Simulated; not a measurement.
The same atomization along the group O, S, Se.

Isolated molecules relaxed with PBE0-D4/def2-TZVP; ΔE leaves out vibrations. CBS: MP2 limit from def2 TZ/QZ plus the TZ coupled-cluster correction, frozen cores. This one scheme is used for every species, atoms too. For atomizations the MP2-based limit and the directly extrapolated one differ by several kJ/mol either way, and by 10 to 25 for some Ge, Se and Sn compounds, so smaller differences from it don't rank the levels. Open shells (•) are unrestricted, without spin–orbit coupling. Spin–orbit coupling would lower the free atoms: a little for C, Cl, O, S, Si; clearly for Se. For Se outer-core shells are correlated without core-valence functions, so the limit isn't a true one: a few kJ/mol of doubt a bond, and 10 to 20 or more in all where bonds break to atoms. Scalar relativity is left out up to krypton. Each species was taken in one conformer, which may not be the lowest.

Q: Order these by ΔE at CCSD(T)/CBS, lowest first. (Best estimate.)
A. `C[SiH](O)Cl` → C• + Cl• + 5 H• + O• + Si•
B. `C[SiH](Cl)[SeH]` → C• + Cl• + 5 H• + Se• + Si•
C. `C[SiH](S)Cl` → C• + Cl• + 5 H• + S• + Si•

A: B (+2990.7 kJ/mol), C (+3060.7 kJ/mol), A (+3309.7 kJ/mol).

Largest T1 diagnostic: 0.012, for Si•.

Wall-clock times of runs on species here (9 atoms): PBE0-D4/def2-TZVP relaxation (3 runs), 17 to 41 s each; PBE0-D4/def2-TZVP vibrational analysis (3 runs), 85 s to 2.5 min each. They ran on 2 to 4 threads of Intel Xeon Platinum 8581C (where recorded). Some hosts were shared with other jobs. The program was a development build.
